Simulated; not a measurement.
Compare A (`CN[SiH2]CCl`) with its isomer B (`C[Si](C)(N)Cl`).

Isolated molecules relaxed with PBE0-D4/def2-TZVP; ΔE leaves out vibrations. CBS: MP2 limit from def2 TZ/QZ plus the TZ coupled-cluster correction, frozen cores. Functionals use def2-TZVPP. B3LYP here is the variant with VWN-RPA as its local correlation; programs differ in this. One conformer a species, not always the lowest.

(1) Which is lower in electronic energy at CCSD(T)/CBS, and by how much? (Estimate.)

(2) Give E(B) − E(A) in kcal/mol with CCSD(T)/def2-TZVPP, HF/def2-TZVPP, MP2/def2-TZVPP, B2PLYP, CCSD/def2-TZVPP, PBE0-D4, B3LYP-D4. (Estimate.)

Largest T1 diagnostic: 0.010.

Answers

(1) The program gave: B, by 67.7 kcal/mol.

(2) Computed: CCSD(T)/def2-TZVPP -66.7, HF/def2-TZVPP -65.5, MP2/def2-TZVPP -69.4, B2PLYP -66.8, CCSD/def2-TZVPP -66.7, PBE0-D4 -67.2, B3LYP-D4 -65.9. None reverses the order clearly.

In def2-TZVPP, CCSD(T) changes the Hartree–Fock value by −1.2 kcal/mol (the triples alone add +0.0 kcal/mol) and MP2 changes it by −3.9 kcal/mol. From PBE to PBE0 (25 % exact exchange), in def2-TZVPP and without D4, E(B) − E(A) moves by −1.6 kcal/mol.

Wall-clock times of runs on species here (13 atoms): PBE0-D4/def2-TZVPP single point (2 runs), 4 to 4.5 s each; CCSD(T)/def2-TZVPP single point (2 runs), 4.4 to 5.5 min each. They ran on 4 threads of Arm Neoverse V1. The hosts were shared with other jobs. The program was a development build.
